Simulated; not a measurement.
C₃H₆CuNO⁺, that is Cu(NCMe)(OMe) with one electron fewer. The state is a doublet with charge 1. Geometry r2SCAN-D4/def2-SVP, that of the neutral singlet.

```xyz
12

Cu    0.362   -0.855   -0.164
N     0.358    0.779    0.552
C     0.340    1.853    1.009
C     0.316    3.182    1.579
H     1.163    3.313    2.270
H    -0.619    3.345    2.136
H     0.390    3.943    0.786
O     0.450   -2.486   -0.832
C    -0.478   -3.111   -1.642
H    -1.488   -3.221   -1.180
H    -0.146   -4.143   -1.893
H    -0.646   -2.600   -2.620
```

At LDA (SPW92)/def2-TZVP the gap within one spin of the charge 1 doublet nearly closes, so an electron or hole may be smeared out by delocalisation error.

Problem. Estimate the α-spin orbital energies around the gap (eV) with LDA (SPW92)/def2-TZVP, PBE-D4/def2-TZVP, PBE0-D4/def2-TZVP.

Solution. 
```
orbital  LDA (SPW92)/def2-TZVP  PBE-D4/def2-TZVP  PBE0-D4/def2-TZVP
 HOMO−5                 -12.78            -12.59             -14.29
 HOMO−4                 -12.46            -12.22             -14.27
 HOMO−3                 -12.44            -12.20             -14.25
 HOMO−2                 -12.09            -11.85             -13.61
 HOMO−1                 -11.82            -11.74             -13.60
   HOMO                 -11.26            -11.05             -12.64
   LUMO                  -6.42             -6.20              -5.02
 LUMO+1                  -6.40             -6.18              -5.01
 LUMO+2                  -5.37             -5.21              -4.21
 LUMO+3                  -3.74             -3.64              -2.77
 LUMO+4                  -3.18             -2.99              -1.98
 LUMO+5                  -2.87             -2.61              -1.44
 β HOMO                 -10.99            -10.84             -12.38
 β LUMO                 -10.85            -10.49              -9.23
```

Cost: 3 timed runs behind this (inputs of 12 atoms) took 2.8 to 22 s of wall time each, on 4 threads of Arm Neoverse V2. For example: PBE-D4/def2-TZVP single point, 5.5 s; PBE0-D4/def2-TZVP single point, 22 s. Launch command: `dft run in.yaml --threads 4 --pin off --events-out ev --progress --plain --max-ram 4787MiB`. This isn't a like-for-like benchmark. The hosts were shared, and the program was a development build.
